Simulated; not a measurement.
Consider the ligand exchange at the Si–O bond: `O[SiH2]O[SiH2]F` + `CN[SiH2]F` → `CN([SiH2]F)[SiH2]F` + `O[SiH2]O`.

Calculated with an electronic-structure code (gas phase, PBE0-D4/def2-TZVP geometries, no zero-point term in ΔE). CBS: MP2 limit from def2 TZ/QZ plus the TZ coupled-cluster correction, frozen cores. DFT in def2-TZVPP. B3LYP here is the variant with VWN-RPA as its local correlation; programs differ in this. One conformer a species, not always the lowest.

`O[SiH2]O[SiH2]F`:

Cartesian coordinates in Å:
```
O -0.998 2.035 0.776
Si 0.319 1.067 0.745
O 0.191 -0.073 -0.422
Si -0.070 -1.619 -0.819
F 1.330 -2.335 -1.070
H -1.115 2.671 0.069
H 0.365 0.417 2.073
H 1.544 1.845 0.443
H -0.738 -2.338 0.289
H -0.828 -1.670 -2.085
```

`CN[SiH2]F`:

```xyz
10

C    -0.795   -1.158   -0.102
N     0.249   -0.331    0.468
Si    0.620    1.251   -0.008
F     1.430    1.366   -1.390
H    -0.420   -1.863   -0.852
H    -1.316   -1.726    0.674
H    -1.537   -0.521   -0.591
H     0.925   -0.844    1.011
H     1.491    1.847    1.031
H    -0.647    1.980   -0.241
```

`CN([SiH2]F)[SiH2]F`:

Cartesian coordinates in Å:
```
C -0.517 -1.367 0.394
N -0.089 -0.016 0.008
Si 0.274 1.089 1.266
F 1.619 0.692 2.037
Si 0.153 0.292 -1.660
F 1.443 -0.467 -2.225
H -1.161 -1.800 -0.377
H -1.092 -1.336 1.324
H 0.334 -2.036 0.542
H 0.467 2.431 0.681
H -0.799 1.030 2.285
H -0.993 -0.254 -2.423
H 0.360 1.742 -1.852
```

`O[SiH2]O`:

Z-matrix (Å, degrees):
```
Si
O 1 1.642
O 1 1.642 2 113.5
H 1 1.481 2 111.5 3 116.9
H 1 1.481 2 103.8 3 -121.2
H 2 0.958 1 117.7 3 -66.0
H 3 0.958 1 117.7 2 -66.0
```

Is it downhill or uphill in electronic energy at CCSD(T)/CBS, and by how much? (An estimate is asked.)

The calculation gave: Uphill: ΔE = +13.1 kcal/mol.

What do these levels give: B2PLYP, r2SCAN, PBE0, B3LYP, SCS-MP2/def2-TZVPP, CCSD/CBS(def2)? (Estimate.)

The calculation gave: B2PLYP 14.4, r2SCAN 13.5, PBE0 13.2, B3LYP 15.3, SCS-MP2/def2-TZVPP 13.6, CCSD/CBS(def2) 14.0 kcal/mol.

Largest T1 diagnostic among the species: 0.012.

The D4 term adds −1.5 kcal/mol with B3LYP and −0.8 kcal/mol with PBE0; it sums over pairs of atoms, weighted by their polarisabilities, and B3LYP, whose exchange is more repulsive, gets the larger term. From PBE to PBE0 (25 % exact exchange), in def2-TZVPP and without D4, ΔE moves by +0.9 kcal/mol. In def2-TZVPP, CCSD(T) changes the Hartree–Fock value by −5.7 kcal/mol (the triples alone add −0.9 kcal/mol) and MP2 changes it by −6.0 kcal/mol.

Wall times of runs on species here (7 to 13 atoms): PBE0-D4/def2-TZVPP single point (4 runs), 0.9 to 11 s each on 2 to 4 threads, plus one NVIDIA H100 GPU for one of the runs; CCSD(T)/def2-TZVPP single point (4 runs), 11 s to 2.5 min each on 2 to 4 threads, plus one NVIDIA H100 GPU for 2 of the runs; PBE0-D4/def2-TZVP relaxation (4 runs), 6 s to 2.1 min each on 2 to 4 threads, plus one NVIDIA H100 GPU for one of the runs; PBE0-D4/def2-TZVP vibrational analysis (3 runs), 27 s to 3.2 min each on 2 to 4 threads. They ran on AMD EPYC 7R13 or Arm Neoverse V1. The hosts and some GPUs were shared, so the times are rough. The program was a development build.
